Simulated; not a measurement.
The gradient vanishes at this geometry of [MoH5]+ (point group C2v).

```xyz
6

Mo     0.0000     0.0000     0.3407
H      0.0000     0.0000     1.9915
H      1.3310    -0.3128    -0.5830
H     -0.3128     1.3310    -0.5830
H     -1.3310     0.3128    -0.5830
H      0.3128    -1.3310    -0.5830
```
Charge +1, spin multiplicity 1.

**Question.** Minimum or saddle, according to MP2/def2-TZVP with def2 ECPs, restricted, no frozen orbitals?

**Answer.** First-order saddle, 667i cm⁻¹. Vibrational wavenumbers (cm⁻¹): 667i, 553, 604, 828, 1054, 1055, 1106, 2060, 2091, 2103, 2108, 2144. The lowest imaginary mode moves mainly H4, H3, H6, H5, H2. Stepping along it and relaxing lowers the energy by 29.48 kJ/mol: the bonds are kept, in a shape that is five-coordinate with largest angles of 120° and 120° (that point against this one: sorted bond angles differing by up to 25°), and the point group is then Cs (minimum). Another start of this set ends 83.6 kJ/mol lower than the final point (five-coordinate with largest angles of 109° and 109°; that end against this one: sorted bond angles differing by up to 57°; Cs).
